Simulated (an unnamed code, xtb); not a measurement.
One start relaxed at several levels (xtb for GFN2-xTB, else the unnamed code in def2-TZVP; the unnamed code runs restricted): B2(CH3)4, start arrangement: direct bond, ends eclipsed.

```xyz
18

B     -0.2596    -0.5502    -0.5792
B      0.2596     0.5502     0.5792
C     -0.5799    -0.0549    -2.0664
H     -0.4049     1.0186    -2.1381
H      0.0682    -0.5759    -2.7710
H     -1.6216    -0.2693    -2.3049
C     -0.4337    -2.0936    -0.1951
H     -0.7753    -2.6496    -1.0682
H      0.5227    -2.4955     0.1394
H     -1.1672    -2.1889     0.6055
C      0.4337     2.0936     0.1951
H      0.7753     2.6496     1.0682
H      1.1672     2.1889    -0.6055
H     -0.5227     2.4955    -0.1394
C      0.5799     0.0549     2.0664
H      0.4049    -1.0186     2.1381
H      1.6216     0.2693     2.3049
H     -0.0682     0.5759     2.7710
```
Charge 0, spin multiplicity 1.

The start has about C2h symmetry, which a relaxation tends to keep; saddle points are then followed down their imaginary modes, and whether a run stops on one can hang on numerical noise. Bonds are judged by distance (1.2 times the sum of covalent radii, 1.32 for bridging hydrogen, 1.5 where pieces are held stiffly; atoms across a flat four-ring of two O, N, S or halogen bridges, and doubly bridged s-block atoms, are not joined).

```
level                      first stationary point  lowering from it (kcal/mol)                                                                                                 final structure  point group  B–B bonds (Å)  B–C bonds (Å)   C–H bonds (Å)  lowest mode (cm⁻¹)  rough cost (core-s, shared machine)
----------  -------------------------------------  ---------------------------  --------------------------------------------------------------------------------------------------------------  -----------  -------------  -------------  --------------  ------------------  -----------------------------------
GFN2-xTB    saddle of order 3, 86i, 58i, 57i cm⁻¹                          6.0  network as at the start; three-dimensional, 17 bonds (2 B with 3 neighbours, 4 C with 4 neighbours) CB(C)B(C)C           D2          1.647          1.587  1.088 to 1.091                  61                                    -
PBE-D3(BJ)                                    [?]                          [?]  network as at the start; three-dimensional, 17 bonds (2 B with 3 neighbours, 4 C with 4 neighbours) CB(C)B(C)C           D2            [?]            [?]             [?]                  70                                  800
```

**Question.** Estimate the withheld PBE-D3(BJ) entries.

**Answer.** 
- PBE-D3(BJ), first stationary point: saddle of order 3, 126i, 97i, 72i cm⁻¹
- PBE-D3(BJ), lowering from it (kcal/mol): 8.2
- PBE-D3(BJ), B–B bonds (Å): 1.670
- PBE-D3(BJ), B–C bonds (Å): 1.579
- PBE-D3(BJ), C–H bonds (Å): 1.100 to 1.109
